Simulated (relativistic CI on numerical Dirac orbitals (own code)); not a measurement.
# What each ingredient does to the levels of Pa56+

Base calculation: Dirac-Coulomb-Breit CI, orbitals from a KLI potential per configuration, model QED (radiative potential, 1s self-energy scaled to tabulated hydrogen-like ionisation energies), unscaled Slater integrals.

CI space (outside the closed core [Ar] 3d10): 4s2 4p5, 4s 4p6, 4s2 4p4 4d, 4s2 4p4 4f, 4s 4p5 4d, 4s 4p5 4f, 4s2 4p3 4d 4f, 4p6 4d, 4s 4p4 4d2, 4p6 4f, 4s 4p4 4f2, 4p5 4d2, 4p4 4d3, 4p4 4d2 4f. Double excitations out of closed p, d and f shells are left out; levels of such configurations are missing from the list, as are those of other unlisted configurations, and high levels can miss mixing partners.

The lowest level and the first level of each name with at least 55 % of one term (blank where a level has no safe partner in the second run):

| Level | Base (eV) | Shift (eV) |
| --- | --- | --- |
| 4s2 4p5 2P°_3/2 | 0.000 | 0.000 |
| 4s2 4p4 4d 2D_3/2 | 228.290 | +1.649 |
| 4s2 4p4 4d 4F_9/2 | 270.393 | +1.653 |
| 4s2 4p4 4d 2P_1/2 | 275.317 | +2.689 |
| 4s2 4p5 2P°_1/2 | 285.872 | +0.898 |
| 4s 4p6 2S_1/2 | 438.926 | +4.648 |
| 4s2 4p4 4d 4D_1/2 | 487.773 | +2.783 |
| 4s2 4p4 4d 2G_7/2 | 501.038 | +2.753 |
| 4s2 4p4 4f 4D°_1/2 | 533.938 |  |
| 4s2 4p4 4f 4G°_11/2 | 550.437 |  |
| 4s2 4p4 4f 2F°_7/2 | 558.602 |  |
| 4s2 4p4 4d 2G_9/2 | 559.085 | +2.599 |
| 4s 4p5 4d 4P°_1/2 | 648.176 |  |
| 4s 4p5 4d 4P°_3/2 | 655.786 |  |

At this charge energies of transitions that change n are usually good to better than 1 %, and those within a shell (Δn = 0) to a few per cent.

**Question.** One thing was changed in a second run, which moved the levels as shown. Which?
A. one mean potential for all configurations
B. only the first 3 configurations
C. Breit term removed
D. QED terms removed

**Answer.** B. Only the first 3 configurations. With fewer configurations the levels that remain lose their mixing partners.

LS names give the leading component of a level, which can be under half, so a name can repeat, a term be missing and a line seem to break the LS rules.

Of two timed runs behind this, the shorter took 0.12 s of wall time and the longer 1.7 s, on one thread of Arm Neoverse V1. The hosts were shared with other jobs, which can slow a run.
